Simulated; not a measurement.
All-electron atom: Tl3+ in [Kr] 4d10 4f14 5s2 5p5 5d10 6s1 (not the ground configuration). All-electron calculation, scalar-relativistic Kohn-Sham, r2SCAN, spin-unpolarised, spherical densities, finite nucleus; meta-GGA in the generalised Kohn-Sham scheme; Fermi nuclear charge, rms radius 5.4759 fm. Program: a radial shooting solver on a logarithmic mesh with Libxc functionals.

Normalised radial functions P(r) = r R(r), r in bohr:

r,4d,5p,6s
0.001744,0.0001,0.0069,0.0530
0.002345,0.0003,0.0111,0.0634
0.003153,0.0006,0.0180,0.0741
0.004205,0.0014,0.0285,0.0835
0.005653,0.0030,0.0452,0.0900
0.007601,0.0066,0.0706,0.0900
0.01022,0.0143,0.1076,0.0787
0.01374,0.0304,0.1579,0.0516
0.01832,0.0617,0.2175,0.0072
0.02464,0.1230,0.2786,-0.0533
0.03312,0.2326,0.3135,-0.1129
0.04453,0.4090,0.2791,-0.1401
0.05987,0.6504,0.1317,-0.0976
0.0805,0.8963,-0.1257,0.0243
0.1074,0.9938,-0.3756,0.1601
0.1444,0.7352,-0.4158,0.1874
0.1941,0.0023,-0.0797,0.0142
0.2609,-0.9726,0.4478,-0.2311
0.3508,-1.6305,0.6317,-0.2444
0.4717,-1.5673,0.1296,0.0806
0.6291,-0.9999,-0.6853,0.4038
0.8458,-0.4114,-1.1704,0.3199
1.137,-0.1042,-1.0098,-0.1885
1.529,-0.0146,-0.5381,-0.6884
2.055,-0.0010,-0.1779,-0.8044
2.763,0.0000,-0.0335,-0.5521
3.686,0.0000,-0.0033,-0.2343
4.955,0.0000,-0.0001,-0.0536
6.662,0.0000,0.0000,-0.0058

4d: eigenvalue -417.32 eV, 1 radial node at r = 0.194 bohr, <r> = 0.439 bohr, 90 % of the charge inside 0.654 bohr. 5p: eigenvalue -113.11 eV, 3 radial nodes at r = 0.0704, 0.203, 0.495 bohr, <r> = 0.999 bohr, 90 % of the charge inside 1.44 bohr. 6s: eigenvalue -36.721 eV, 5 radial nodes at r = 0.0190, 0.0766, 0.197, 0.445, 1.03 bohr, <r> = 2.11 bohr, 90 % of the charge inside 3.02 bohr.

Run time: the calculation behind this took 0.14 s on one thread (processor not recorded).
